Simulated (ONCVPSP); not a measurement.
LDA (Perdew-Wang 92) ONCV dataset for francium, scalar-relativistic all-electron reference.

```
Element                 : Fr (Z = 87)
Generator               : ONCVPSP 4.0.1
Type                    : optimised norm-conserving Vanderbilt (ONCV)
Functional              : LDA (Perdew-Wang 92)
Relativity              : scalar-relativistic
Frozen core             : [Xe] 4f14 5d10
Valence charge          : 9
Reference configuration : 6s2 6p6 7s0.75 7p0.25
Partial waves           : 6s+7s: rc 2.75 bohr, ncon 3, nbas 8, qcut 4.4 1/bohr, 2 projectors; 6p+7p: rc 4.00 bohr, ncon 4, nbas 7, qcut 2.7 1/bohr, 2 projectors; d scattering state at 0.4 Ha: rc 3.50 bohr, ncon 4, nbas 7, qcut 3.1 1/bohr, 2 projectors, debl 2.4 Ha
Local potential         : polynomial inside 2.60 bohr (lpopt 3, dvloc0 -1 Ha)
Core correction         : none
```

In the d channel the program set the typed energies aside and used 0.050, 2.450 Ha.

All-electron outer shells of the reference configuration (LDA (PZ), scalar-relativistic, ld1.x):

```json
{"shell": "5d", "level (eV)": "-58.09", "outermost node (bohr)": "0.47", "outermost maximum (bohr)": "0.91"}
{"shell": "6s", "level (eV)": "-29.09", "outermost node (bohr)": "0.88", "outermost maximum (bohr)": "1.58"}
{"shell": "6p", "level (eV)": "-12.72", "outermost node (bohr)": "1.01", "outermost maximum (bohr)": "1.93"}
{"shell": "7s", "level (eV)": "-2.55", "outermost node (bohr)": "2.11", "outermost maximum (bohr)": "4.47"}
{"shell": "7p", "level (eV)": "-0.86", "outermost node (bohr)": "2.79", "outermost maximum (bohr)": "6.92"}
```

Q: Does the generator finish with these settings?

A: Yes, a potential is produced and its reference levels are reproduced.

Q: Estimate the cutoffs (Ha) at which the residual kinetic energy of the hardest occupied pseudo-wave falls to 1 and 0.1 mHa per electron.

A: 6.2 Ha and 7.5 Ha.

Q: What does a ghost test show?

A: No bound ghost flagged; GHOST(+) flagged for s at 81.2 eV.

Q: Which valence shell sets the plane-wave cutoff?

A: 6s: 6 Ha for 1 mHa per electron, against 5 Ha for 7s.

Q: Tests: 6s2 6p6 7s1 7p0; 6s2 6p6 7s0 7p0; 6s2 6p6 7s0.5 7p0; 6s2 6p6 6d0.5 7s0.5 7p0. Which has the largest error in its energy relative to the reference configuration, and how large is it?

A: 6s2 6p6 6d0.5 7s0.5 7p0, with -0.9 meV (all-electron minus pseudo) on +0.58 eV.

The ONCVPSP run behind this needed 5.6 s of wall time on one thread (processor not recorded).
